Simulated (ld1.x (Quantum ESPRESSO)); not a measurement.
Building the TM potential for Dy (PBEsol, scalar-relativistic).

* Element: dysprosium
* Generator: ld1.x (Quantum ESPRESSO) 7.5
* Type: norm-conserving Troullier–Martins (Kleinman–Bylander form)
* Functional: PBEsol
* Relativity: scalar-relativistic
* Frozen core: [Kr] 4d10
* Valence charge: 20
* Reference configuration: 4f9 5s2 5p6 5d0 6s0 6p0 (charge +3)
* Partial waves: 5s (bound): rc 1.45 bohr; 5d (bound, empty): rc 2.90 bohr; 4f (bound): rc 1.30 bohr; 5p (bound): rc 2.50 bohr
* Local potential: the p channel
* Core correction: a·sin(br)/r model core inside 0.80 bohr

All-electron outer shells of the reference configuration (PBEsol, scalar-relativistic, ld1.x):

```csv
shell,level (eV),outermost node (bohr),outermost maximum (bohr)
4p,-324.12,0.28,0.51
4d,-185.51,0.26,0.53
5s,-78.36,0.63,1.14
5p,-53.67,0.67,1.30
4f,-34.74,–,0.53
5d,-24.82,0.75,1.75
6s,-22.91,1.51,2.78
6p,-17.27,1.76,3.31
```

Estimate the cutoffs (Ry, on a coarse ladder) from which the occupation-weighted sum of valence levels, in a spherical-Bessel basis at the reference potential, stays within 10 and 1 mRy of its value at 400 Ry.

230 Ry and over 300 Ry.

Does the potential have ghost states?

Ghost state, extra bound levels that the all-electron valence spectrum of the same l lacks: s at -239.7 eV. A true bound ghost makes a file unfit for plane-wave use.

Which valence shell sets the plane-wave cutoff?

4f: its level needs 260 Ry to come within 1 mRy, against 110 Ry for 5s.

Its largest configuration-test error is -47 meV (4f10 5s2 5p6 5d0 6s0 6p0). 6 of 7 tests not solved or not reliable. Not counted: 4f10 5s2 5p6 5d0 6s2 6p0 (solver errors, printed error -3664 eV); 4f10 5s2 5p6 5d0.5 6s1.5 6p0 (solver errors, printed error -3642 eV); 4f10 5s2 5p6 5d1 6s1 6p0 (solver errors, printed error -3623 eV); 3 more.

The calculation behind this took 7.6 s of wall time on one thread (processor not recorded).
